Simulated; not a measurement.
`BOC#N` and `N#COC=O` differ in one atom or group.

PBE0-D4/def2-TZVP geometries, multiplicity 1. Each molecule was computed in one conformer, which needn't be the lowest.

```
                                                                                  property  `BOC#N`
                                          size of the dipole moment (B3LYP/def2-TZVPP) / D     3.36
                                                     LUMO energy (ωB97M-V/def2-TZVPP) / eV    -0.02
                                                   HOMO–LUMO gap (ωB97M-V/def2-TZVPP) / eV    11.78
                                                         LUMO energy (PBE/def2-TZVPP) / eV    -3.03
                                                     HOMO energy (ωB97M-V/def2-TZVPP) / eV   -11.80
ideal-gas entropy at 298 K and 1 bar (rigid rotor, harmonic PBE0-D4/def2-TZVP) / J/(mol·K)      273
```

**Question.** Give the same properties after the change, and the shifts. (Estimate.)

**Answer.** Computed: 
```tsv
property	`N#COC=O`	shift
size of the dipole moment (B3LYP/def2-TZVPP) / D	4.35	0.99
LUMO energy (ωB97M-V/def2-TZVPP) / eV	0.64	0.66
HOMO–LUMO gap (ωB97M-V/def2-TZVPP) / eV	12.43	0.65
LUMO energy (PBE/def2-TZVPP) / eV	-2.87	0.16
HOMO energy (ωB97M-V/def2-TZVPP) / eV	-11.80	0.00
ideal-gas entropy at 298 K and 1 bar (rigid rotor, harmonic PBE0-D4/def2-TZVP) / J/(mol·K)	291	18
```

Dipoles are sizes alone; their direction can turn.

B3LYP here is the variant with VWN-RPA as its local correlation; programs differ in this.

Positive LUMOs are unbound, so they and the gaps depend on the basis.

Wall-clock times of runs on species here (6 atoms): PBE0-D4/def2-TZVPP single point (2 runs), 1.6 to 1.9 s each; B97M-V/def2-TZVPP single point (2 runs), 6 to 7 s each; wB97M-V/def2-TZVPP single point (2 runs), 6.5 to 8 s each; PBE0-D4/def2-TZVP relaxation (2 runs), 15 to 23 s each; PBE0-D4/def2-TZVP vibrational analysis (2 runs), 47 to 63 s each. They ran on 2 threads of Arm Neoverse V1. The hosts were shared with other jobs. The program was a development build.
